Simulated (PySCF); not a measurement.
# Which functional comes closest?

Molecule: `InChI=1S/C6H4ClF/c7-5-3-1-2-4-6(5)8/h1-4H`.

Molfile (atoms numbered from 1):
```
C6H4ClF
     RDKit          3D

 12 12  0  0  0  0  0  0  0  0999 V2000
    0.9127   -2.3468    0.1188 F   0  0  0  0  0  0  0  0  0  0  0  0
    0.2997   -1.1778    0.0040 C   0  0  0  0  0  0  0  0  0  0  0  0
   -1.0868   -1.1298   -0.0553 C   0  0  0  0  0  0  0  0  0  0  0  0
   -1.7287    0.1009   -0.1734 C   0  0  0  0  0  0  0  0  0  0  0  0
   -0.9816    1.2763   -0.2322 C   0  0  0  0  0  0  0  0  0  0  0  0
    0.4090    1.2243   -0.1733 C   0  0  0  0  0  0  0  0  0  0  0  0
    1.0561   -0.0044   -0.0549 C   0  0  0  0  0  0  0  0  0  0  0  0
    2.7752   -0.1021    0.0214 Cl  0  0  0  0  0  0  0  0  0  0  0  0
   -1.6429   -2.0682   -0.0071 H   0  0  0  0  0  0  0  0  0  0  0  0
   -2.8192    0.1383   -0.2195 H   0  0  0  0  0  0  0  0  0  0  0  0
   -1.4811    2.2430   -0.3240 H   0  0  0  0  0  0  0  0  0  0  0  0
    1.0120    2.1330   -0.2173 H   0  0  0  0  0  0  0  0  0  0  0  0
  1  2  1  0
  2  3  2  0
  3  4  1  0
  4  5  2  0
  5  6  1  0
  6  7  2  0
  7  8  1  0
  7  2  1  0
  3  9  1  0
  4 10  1  0
  5 11  1  0
  6 12  1  0
M  END
```

Geometry PBE0-D3(BJ)/def2-SVP throughout; GIAO in PySCF, gas phase, one conformer, non-relativistic; equivalent atoms averaged; basis pcSseg-1.

Reference values (measured; G. Saielli, R. Bini, A. Bagno, Computational 19F NMR. 2. Organic compounds, RSC Adv. 2014, ESI (exp. from Berger-Braun-Kalinowski 1994 and Everett 1995)): δ(F1) = -116.0 ppm vs CFCl3. Computed shifts are taken against CFCl3, calculated as an isolated molecule at each level.

**Question.** How do the functionals LDA, BLYP, B97-D, B3LYP, PBE0, mPW1PW91, CAM-B3LYP, wB97X-D perform against the reference? Times are CPU seconds on shared hosts with different chips, so compare them loosely; the GGAs took longer than the global hybrids here, which isn't the general rule, and the cause wasn't traced.

**Answer.** 
```tsv
functional	kind	F1	abs. error F	core-s
LDA	LDA	-126.6	10.6	20
BLYP	GGA	-121.7	5.7	22
B97-D	GGA	-120.2	4.2	26
B3LYP	global hybrid	-115.1	0.9	15
PBE0	global hybrid	-112.4	3.6	15
mPW1PW91	global hybrid	-112.4	3.6	16
CAM-B3LYP	range-separated hybrid	-109.2	6.8	22
wB97X-D	range-separated hybrid	-110.4	5.6	21
```

For ¹⁹F the closest is B3LYP (0.9 ppm) and the furthest LDA (10.6 ppm). One molecule is a small sample, and vibrational and solvent effects are absent from the calculation.
